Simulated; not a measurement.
`CC(C)C(C)C(C)(C)C` + `Fc1ccccc1` → `Cc1ccc(F)cc1` + `CC(C)C(C)C(C)C`  (formal exchange of groups at a C–C bond)

Gas-phase electronic energies from the program, PBE0-D4/def2-TZVP geometries. CCSD(T)/CBS is the MP2 limit (def2-TZVPP, def2-QZVPP) plus CCSD(T) − MP2 in def2-TZVPP, frozen cores. DFT in def2-TZVPP. One conformer a species, not always the lowest.

`CC(C)C(C)C(C)(C)C`:

```xyz
29

C     1.200   -0.900   -1.833
C    -0.102   -0.986   -1.042
C    -1.238   -1.388   -1.975
C    -0.476    0.299   -0.262
C    -0.121    1.554   -1.052
C     0.023    0.326    1.209
C    -0.327    1.668    1.852
C     1.530    0.109    1.330
C    -0.696   -0.763    2.007
H     2.044   -0.578   -1.223
H     1.112   -0.205   -2.672
H     1.447   -1.880   -2.250
H     0.015   -1.796   -0.315
H    -1.446   -0.597   -2.704
H    -2.160   -1.579   -1.421
H    -0.988   -2.292   -2.537
H    -1.571    0.289   -0.176
H    -0.451    1.463   -2.089
H    -0.606    2.438   -0.638
H     0.956    1.742   -1.069
H    -0.119    1.637    2.925
H     0.254    2.489    1.428
H    -1.389    1.902    1.725
H     1.824   -0.888    0.994
H     1.838    0.206    2.374
H     2.094    0.845    0.752
H    -0.377   -0.741    3.053
H    -0.490   -1.765    1.625
H    -1.779   -0.611    1.985
```

`Fc1ccccc1`:

```xyz
12

F     0.252   -2.105   -1.638
C     0.126   -1.052   -0.819
C    -0.058   -1.276    0.532
C    -0.188   -0.181    1.372
C    -0.133    1.108    0.862
C     0.053    1.304   -0.499
C     0.185    0.220   -1.354
H    -0.098   -2.292    0.906
H    -0.333   -0.339    2.435
H    -0.235    1.959    1.524
H     0.097    2.309   -0.902
H     0.331    0.346   -2.419
```

`Cc1ccc(F)cc1`:

```xyz
15

C     0.925    1.980    0.462
C     0.307    0.655    0.137
C    -1.064    0.535   -0.073
C    -1.651   -0.690   -0.346
C    -0.846   -1.809   -0.409
F    -1.402   -3.000   -0.676
C     0.518   -1.735   -0.212
C     1.083   -0.498    0.059
H     0.946    2.150    1.543
H     0.363    2.802    0.014
H     1.954    2.038    0.103
H    -1.690    1.420   -0.025
H    -2.717   -0.786   -0.512
H     1.120   -2.633   -0.276
H     2.155   -0.430    0.211
```

`CC(C)C(C)C(C)C`:

```xyz
26

C    -1.443   -1.502   -0.689
C    -0.291   -1.310    0.292
C     0.566   -2.569    0.315
C     0.584   -0.062    0.031
C     0.794    0.210   -1.453
C     0.120    1.174    0.825
C     1.116    2.321    0.708
C    -1.284    1.662    0.491
H    -2.081   -2.327   -0.362
H    -1.072   -1.755   -1.686
H    -2.071   -0.616   -0.786
H    -0.723   -1.190    1.295
H    -0.040   -3.459    0.503
H     1.072   -2.715   -0.645
H     1.334   -2.515    1.091
H     1.572   -0.300    0.447
H    -0.119    0.552   -1.944
H     1.125   -0.693   -1.972
H     1.562    0.969   -1.611
H     0.110    0.860    1.877
H     2.137    1.986    0.909
H     0.876    3.114    1.421
H     1.099    2.767   -0.290
H    -2.045    0.915    0.725
H    -1.519    2.558    1.071
H    -1.380    1.926   -0.566
```

```
         level  ΔE (eV)
     r2SCAN-D4    -0.08
        revPBE    -0.22
MP2/def2-QZVPP    -0.02
 MP2/CBS(def2)    -0.02
```

(1) What does CCSD(T)/CBS give? (Best estimate.)

Largest T1 diagnostic among the species: 0.011.

## Answers

(1) The program gave: -0.03 eV. The listed levels differ from it by -0.05, -0.19, 0.01, 0.01 eV.

In def2-TZVPP, CCSD(T) changes the Hartree–Fock value by +0.16 eV (the triples alone add +0.02 eV) and MP2 changes it by +0.16 eV. The D4 term adds +0.08 eV with B3LYP and +0.04 eV with PBE0; it sums over pairs of atoms, weighted by their polarisabilities, and B3LYP, whose exchange is more repulsive, gets the larger term. Leaving LDA and LC-ωPBE aside and taking each functional with its dispersion term where it has one, the values, not all of them listed here, spread over 0.08 eV, from B2PLYP to ωB97M-V. LDA lies +0.11 eV from PBE without D4.

B3LYP here is the variant with VWN-RPA as its local correlation; programs differ in this.

CCSD(T)/CBS has its own doubt, a few kJ/mol and more with outer-core shells, so smaller differences from it don't rank the levels.

Wall times of runs on species here (12 to 29 atoms): PBE0-D4/def2-TZVPP single point (4 runs), 2.1 to 11 s each on 2 to 6 threads, plus one NVIDIA H100 GPU for 3 of the runs; B97M-V/def2-TZVPP single point (4 runs), 3.4 to 13 s each on 2 to 6 threads, plus one NVIDIA H100 GPU for 3 of the runs; LC-wPBE/def2-TZVPP single point (3 runs), 4.3 to 10 s each on 2 to 5 threads, plus one NVIDIA H100 GPU for 2 of the runs; PBE0-D4/def2-TZVP relaxation (4 runs), 7.5 to 25 s each on 2 to 6 threads, plus one NVIDIA H100 GPU for 3 of the runs; MP2/def2-QZVPP single point (4 runs), 5 to 42 s each on 2 to 6 threads, plus one NVIDIA H100 GPU for 3 of the runs; PBE0-D4/def2-TZVP vibrational analysis (2 runs), 2.2 to 4.7 min each on 2 to 4 threads, plus one NVIDIA H100 GPU for one of the runs. They ran on AMD EPYC 7R13 or Intel Xeon (where recorded). Some hosts and some GPUs were shared, and the program was a development build.
